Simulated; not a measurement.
Reactions of CH$_{3}$BCl$_{2}$, SMILES `CB(Cl)Cl`.

Calculated with an electronic-structure code (gas phase, PBE0-D4/def2-TZVP geometries, no zero-point term in ΔE). CCSD(T)/CBS adds triple-zeta CCSD(T) − MP2 to the extrapolated MP2 energy (def2 sets, frozen cores). This one scheme is used for every species. Functionals use def2-TZVPP. For Br, Mg, Se outer-core shells are correlated without core-valence functions, which leaves a few kJ/mol of doubt a bond. Scalar relativity is left out up to krypton. One conformer a species, not always the lowest. Close contacts that the SMILES don't draw, and that count in the energies: Al···Cl 2.61 Å in `CB(Cl)[C](=N)[AlH2]`.

| reaction | PBE0-D4 (kJ/mol) | B2PLYP (kJ/mol) | ωB97M-V (kJ/mol) | ωB97X-V (kJ/mol) |
| --- | --- | --- | --- | --- |
| `CB(Cl)Cl` + `CCO` → `CCOB(C)Cl` + HCl | -56 | -60 | -61 | -60 |
| `CB(Cl)Cl` + `OCC(F)(F)F` → `FC(F)(F)COB(Cl)Cl` + CH₄ | -112 | -118 | -116 | -115 |
| `CB(Cl)Cl` + `O[SiH3]` → `[SiH3]OB(Cl)Cl` + CH₄ | -123 | -129 | -127 | -126 |
| `CB(Cl)Cl` + HCl → `ClB(Cl)Cl` + CH₄ | -68 | -71 | -67 | -67 |
| `CB(Cl)Cl` + H₂Se → `CB(Cl)[SeH]` + HCl | 16 | 19 | 21 | 20 |
| `CB(Cl)Cl` + CH₃NH₂ → `CB(Cl)CN` + HCl | 81 | 87 | 81 | 82 |
| `CB(Cl)Cl` + `N=[CH][AlH2]` → `CB(Cl)[C](=N)[AlH2]` + HCl | 64 | 75 | 68 | 70 |
| `CB(Cl)Cl` + HBr → `ClB(Cl)Br` + CH₄ | -58 | -59 | -55 | -54 |
| `CB(Cl)Cl` + `[F][Mg][SH]` → `C[S][Mg][F]` + `ClBCl` | 88 | 85 | 89 | 87 |
| `CB(Cl)Cl` + `CCO` → `CCOB(Cl)Cl` + CH₄ | -128 | -135 | -133 | -132 |

Q: Give the CCSD(T)/CBS values in the same order. (Best estimate.)

A: the program gave: -62, -115, -126, -66, 13, 81, 67, -59, 86, -132 kJ/mol.

Largest T1 diagnostic: 0.012, for `CB(Cl)[C](=N)[AlH2]`.

Wall times of runs on species here (2 to 14 atoms): PBE0-D4/def2-TZVPP single point (22 runs), 0.2 to 39 s each on 2 to 4 threads, plus one NVIDIA H100 GPU for 2 of the runs; PBE0-D4/def2-TZVP vibrational analysis (18 runs), 1.5 s to 2.2 min each on 2 to 4 threads, plus one NVIDIA H100 GPU for one of the runs. They ran on various AMD EPYC and Arm Neoverse processors (where recorded). Some hosts and some GPUs were shared, so the times are rough. The program was a development build.
